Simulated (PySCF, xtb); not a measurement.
[(1R,2S)-2-fluorocyclopropyl]methanol (C4H7FO), SMILES C(O)[C@@H]1[C@H](C1)F.

GFN2-xTB in xtb at its own geometry gives an orbital gap of 9.19 eV and a dipole moment of 0.94 D.

The structure is a stationary point at PBE0-D3(BJ)/def2-SVP. The values are those of a single conformer.

Task: What does PySCF with PBE/def2-TZVP give? (The exact figures need the calculation; the answer reports its results.)

Result: gap 6.33 eV (levels -6.27 and 0.05 eV), dipole 0.76 D.
